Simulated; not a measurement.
The numbers below are computed, except where a source is named.
Species: Au3+. Configuration: [Xe] 4f14 5d8. Level of theory: scalar-relativistic Kohn-Sham, SCAN, spin-unpolarised, spherical densities, finite nucleus; meta-GGA in the generalised Kohn-Sham scheme; Fermi nuclear charge, rms radius 5.4371 fm (a radial shooting solver on a logarithmic mesh with Libxc functionals).

X-ray form factor f0, the Fourier transform of the density (f0(0) = 76):

sin(theta)/lambda (1/angstrom),f0 (electrons)
0.05,75.321
0.1,73.391
0.15,70.498
0.2,67.008
0.25,63.266
0.3,59.537
0.4,52.694
0.5,46.947
0.6,42.163
0.8,34.514
1,28.487
1.25,22.773
1.5,18.902
2,14.699

The calculation behind this took 0.14 s on one thread (processor not recorded).
